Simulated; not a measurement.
Results of a calculation; reference values are marked as such.
Question: These are the eigenvalues of the occupied orbitals of an atom or ion with whole-number occupations (eV). Level of theory: scalar-relativistic Kohn-Sham, PBEsol, spin-polarised, spherical densities, finite nucleus; Fermi nuclear charge, rms radius of each element as measured or else 0.836 A^(1/3) + 0.57 fm (a radial shooting solver on a logarithmic mesh with Libxc functionals).

| orbital | eigenvalue |
|---|---|
| 1s up | -106960.4 |
| 1s down | -106960.4 |
| 2s up | -19753.40 |
| 2s down | -19753.38 |
| 2p up | -16601.92 |
| 2p down | -16601.91 |
| 3s up | -4930.357 |
| 3s down | -4930.348 |
| 3p up | -4047.280 |
| 3p down | -4047.270 |
| 3d up | -3238.784 |
| 3d down | -3238.772 |
| 4s up | -1228.927 |
| 4s down | -1228.911 |
| 4p up | -939.9074 |
| 4p down | -939.8907 |
| 4d up | -634.8740 |
| 4d down | -634.8547 |
| 4f up | -306.6197 |
| 4f down | -306.5990 |
| 5s up | -268.2231 |
| 5s down | -268.1723 |
| 5p up | -180.8787 |
| 5p down | -180.8261 |
| 5d up | -85.9065 |
| 5d down | -85.8456 |
| 6s up | -46.4315 |
| 6s down | -46.2027 |
| 6p up | -26.0752 |
| 6p down | -25.5940 |
| 7s up | -9.1754 |
| 6d up | -7.9073 |

Which element is it, and in what charge state? The configuration may be excited. Open shells, if any, are filled with parallel spins first.

Answer: Z = 89, actinium, charge +1: Ac+ in [Rn] 7s1 6d1. The list shows which subshells hold electrons but not how many an open one holds; the 1s level, -3930.7 hartree, gives Z - s = 88.7 by -(Z - s)^2/2, which with screening and relativity narrows Z to a few neighbours, and the depths of the outer levels then fix element, charge and occupations together.

Time and hardware: the calculation behind this needed 0.44 s (wall time) on one thread (processor not recorded).
